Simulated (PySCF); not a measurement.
Delta-SCF ions had no search for a lower state. Excitations are Tamm–Dancoff values on a coarser integration grid. The basis has no diffuse functions, so Rydberg states are missing or too high.

C8H6F2Si, SMILES `F[Si]1(F)c2ccccc2C=C1` (charge 0, multiplicity 1)

Calculation: PBE0-D3(BJ)/def2-TZVP // PBE0-D3(BJ)/def2-SVP (PySCF 2.14.0).

The HOMO is -7.01 eV and the dipole moment comes out as 3.15 D. The HOMO–LUMO gap is 4.98 eV, the LUMO comes out as -2.03 eV and the S1 excitation (TDA) is 4.24 eV. The S1 oscillator strength is 0.092. The brightest of the four lowest singlets (TDA) is 6.02 eV. The T1 excitation (TDA) is 2.80 eV, the S1–T1 gap (TDA) is 1.43 eV and the vertical ionisation energy (Delta-SCF) is 8.68 eV. The adiabatic ionisation energy (no zero-point term) comes out as 8.46 eV, the hole reorganisation energy (four-point) comes out as 40.3 kJ/mol and the total energy is -797.3249 Ha. The cost is around 30 core-minutes (rough).

Bonded distances (Å): F1–Si2 1.616, Si2–F3 1.616, Si2–C4 1.849, Si2–C11 1.858, C4–C5 1.349, C4–H12 1.091, C5–C6 1.483, C5–H13 1.096, C6–C7 1.392, C6–C11 1.415, C7–C8 1.398, C7–H14 1.093, C8–C9 1.392, C8–H15 1.093, C9–C10 1.401, C9–H16 1.092, C10–C11 1.389, C10–H17 1.093. Angles (°): F1–Si2–F3 104.1, F1–Si2–C4 114.8, F1–Si2–C11 114.5, F3–Si2–C4 114.8, F3–Si2–C11 114.5, C4–Si2–C11 94.6, Si2–C4–C5 106.5, Si2–C4–H12 131.2, C5–C4–H12 122.3, C4–C5–C6 118.2, C4–C5–H13 123.2, C6–C5–H13 118.5, C5–C6–C7 124.6, C5–C6–C11 115.2, C7–C6–C11 120.2, C6–C7–C8 119.4, C6–C7–H14 120.2, C8–C7–H14 120.4, C7–C8–C9 120.5, C7–C8–H15 119.7, C9–C8–H15 119.8, C8–C9–C10 120.1, C8–C9–H16 119.9, C10–C9–H16 119.9, C9–C10–C11 119.8, C9–C10–H17 119.6, C11–C10–H17 120.5, Si2–C11–C6 105.4, Si2–C11–C10 134.7, C6–C11–C10 119.9.
